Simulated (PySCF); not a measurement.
Magnetic shielding above rings: a mixed set.

NICS is the negative of the GIAO shielding at a point without a nucleus: at the ring centre (0) and 1 Å above and below it (1); zz is the component along the ring normal. Level: GIAO PBE0/pcSseg-1 (PySCF, non-relativistic, gas phase) on the GFN2-xTB geometries, one conformer each. Atom numbers follow the mapped SMILES.

Question: Order these rings by mean NICS(1)zz, lowest (most negative) first (ppm).
A. ring C3–S4–N5–C6–C8 in `[CH3:1][CH2:2][c:3]1[s:4][n:5][c:6]([CH3:7])[c:8]1[Cl:9]`
B. ring C6–C7–C8 in `[O:1]=[C:2]([O-:3])[C:4]#[C:5][CH:6]1[CH2:7][CH2:8]1` (charge -1)
C. ring C2–C3–C4–C5–Si6 in `[F:1][C:2]1=[CH:3][CH:4]=[CH:5][Si@:6]1([F:7])[Cl:8]`
D. ring C2–C3–C4–O5–C6 in `[CH3:1][c:2]1[cH:3][cH:4][o:5][cH:6]1`
E. ring C4–C5–C6–C7–C8 in `[SiH3:1]/[CH:2]=[P:3]/[CH:4]1[CH2:5][CH2:6][CH2:7][CH2:8]1`
F. ring C4–C5–C6–C7–C9–Si10 in `[F:1][CH:2]([F:3])[C@H:4]1[CH2:5][CH2:6][C:7](=[S:8])[CH2:9][SiH2:10]1`
G. ring C2–C3–C4–C5–C7–C8 in `[CH3:1][c:2]1[cH:3][cH:4][c:5]([S-:6])[cH:7][c:8]1[CH3:9]` (charge -1)

Answer: D (-26.4), A (-25.0), B (-23.0), G (-18.2), E (-4.9), F (3.7), C (12.3).

| SMILES | ring | NICS(0) | NICS(1) | NICS(1)zz | HOMA | rms pucker (Å) | ring atoms with four or more neighbours |
| --- | --- | --- | --- | --- | --- | --- | --- |
| Cc1ccoc1 | 5-membered ring with O; formal bonds all aromatic | -11.9 | -10.3 | -26.4 | 0.46 | 0.00 | 0 |
| CCc1snc(C)c1Cl | 5-membered ring with N and S; formal bonds all aromatic | -12.0 | -11.1 | -25.0 | – | 0.00 | 0 |
| O=C([O-])C#CC1CC1 | 3-membered carbocycle; formal bonds all single | -43.5 | -8.7 | -23.0 | – | 0.00 | 3 |
| Cc1ccc([S-])cc1C | 6-membered carbocycle; formal bonds all aromatic | -5.3 | -8.2 | -18.2 | 0.95 | 0.00 | 0 |
| [SiH3]/C=P/C1CCCC1 | 5-membered carbocycle; formal bonds all single | -5.4 | -3.6 | -4.9 | – | 0.18 | 5 |
| FC(F)[C@H]1CCC(=S)C[SiH2]1 | 6-membered ring with Si; formal bonds all single | -2.4 | -2.0 | 3.7 | – | 0.26 | 5 |
| FC1=CC=C[Si@]1(F)Cl | 5-membered ring with Si; formal bonds 2 double, 3 single | 3.5 | 1.5 | 12.3 | – | 0.00 | 1 |

NICS(0) gives another order. The isotropic NICS(1) gives another order. HOMA uses Krygowski's 1993 parameters; it is left out where a ring has a four-coordinate atom, a triple bond, no multiple bond or a kind of bond without parameters. NICS(1) and NICS(1)zz are means over the two faces.

Cost: 7 timed runs behind this (PBE0/pcSseg-1 NMR shielding; inputs of 11 to 21 atoms) took 14 to 80 s of wall time each (median 46 s), on one thread of various Arm Neoverse and Intel Xeon processors (where recorded). Some hosts were shared with other jobs.
